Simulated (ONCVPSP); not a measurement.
# Which setting gave this result? (uranium (U), ONCV)

Base potential:

uranium, optimised norm-conserving Vanderbilt (ONCV), made with ONCVPSP 4.0.1 (LDA (Perdew-Wang 92), fully relativistic). Core [Xe] 4f14 5d10, reference 5f3 6s2 6p6 6d1 7s2. Waves: 6s+7s: rc 2.30 bohr, ncon 5, nbas 10, qcut 4.5 1/bohr, 2 projectors; 6p: rc 2.85 bohr, ncon 3, nbas 7, qcut 4.6 1/bohr, 1 projector; 6d: rc 2.55 bohr, ncon 4, nbas 8, qcut 4.5 1/bohr, 2 projectors, debl 1.4 Ha; 5f: rc 1.65 bohr, ncon 3, nbas 7, qcut 11.6 1/bohr, 2 projectors, debl 1.5 Ha. Local part: polynomial inside 1.55 bohr (lpopt 5, dvloc0 6 Ha). Core correction: Teter function, fcfact 3, rcfact 1.2.

Open shells are filled in proportion to 2j + 1.

Cutoffs, loose and tight: the cutoffs (Ha) at which the residual kinetic energy of the hardest occupied pseudo-wave falls to 1 and 0.1 mHa per electron. They do not see the model core or the augmentation charge, which bear on the density cutoff. Test errors are all-electron minus pseudo excitation energies from the reference, over the configurations 5f3 6s2 6p6 6d1 7s1; 5f3 6s2 6p6 6d1 7s0; 5f3 6s2 6p6 6d0 7s0; 5f2 6s2 6p6 6d2 7s2; variants that change the core or the reference have their own tests. The largest error is taken over the tests solved by every variant that gives reliable tests at all, those not shown here included: 5f2 6s2 6p6 6d2 7s2; 5f3 6s2 6p6 6d1 7s0; 5f3 6s2 6p6 6d1 7s1.

Only the scale of all radii but the core radius (base = 1) is moved:

| scale of all radii but the core radius (base = 1) | cutoff, loose | cutoff, tight | bound ghosts | largest test error (meV) |
| --- | --- | --- | --- | --- |
| 0.81 | 51 Ha | 82 Ha | s, p3/2 | +59 |
| 0.91 | 47 Ha | 62 Ha | none | +35 |
| 1.08 | 42 Ha | 48 Ha | none | +47 |
| 1.18 | 38 Ha | 43 Ha | none | +67 |
| 1.31 | 33 Ha | 38 Ha | none | +84 |

Problem. One more run gave cutoff, loose: 46 Ha; cutoff, tight: 52 Ha; bound ghosts: none; largest test error (meV): +37 over the solved tests; 1 of 4 tests not solved or not reliable. Which value of the scale of all radii but the core radius (base = 1) was used?

Solution. 0.98. The loose cutoff moves one way along this sweep, from 51 Ha at 0.81 to 33 Ha at 1.31, which places the run between 0.91 and 1.08.

Cost: 6 timed runs behind this took 9.7 to 12 s of wall time each (median 10 s), on one thread (processor not recorded).
